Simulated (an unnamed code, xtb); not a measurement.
Final energies of WOF4, multiplicity 1 in kcal/mol relative to the start "trigonal bipyramidal, trans F/F", each level at its own relaxed geometry (xtb for GFN2-xTB, else the unnamed code in def2-TZVP with def2 ECPs; the unnamed code runs restricted). A few starts can't show that the lowest structure is among them. The trans F/O start had C3v symmetry and kept it during relaxation, so its end may be a saddle point rather than a minimum.

The structure taken as zero, at PBE0/def2-TZVP with def2 ECPs:

```xyz
6

W     -0.0215    -0.0372     0.0000
F      0.2196     0.3803     1.7839
F      0.2196     0.3803    -1.7839
F      1.7645    -0.5117     0.0000
F     -1.3253     1.2723     0.0000
O     -0.8568    -1.4840     0.0000
```
Charge 0, spin multiplicity 1.

```json
[
 {"start": "trigonal bipyramidal, trans F/O", "ends at PBE0 as": "same bonds, trigonal bipyramidal, trans F/O (C3v); against the zero: F–W 1.82/1.92 against 1.85 Å; sorted O–W–F angles differing by up to 75°", "GFN2-xTB": "22.5", "PBE": "20.4", "PBE0": "[?]"},
 {"start": "trigonal bipyramidal, trans F/F", "ends at PBE0 as": "same bonds, square pyramidal, O at the apex (C4v)", "GFN2-xTB": "0.0", "PBE": "0.0", "PBE0": "0.0"}
]
```

### Question
Estimate the withheld PBE0 energies.

### Answer

- trigonal bipyramidal, trans F/O, PBE0: 21.1

Spin–orbit coupling is left out, which matters for heavy atoms.
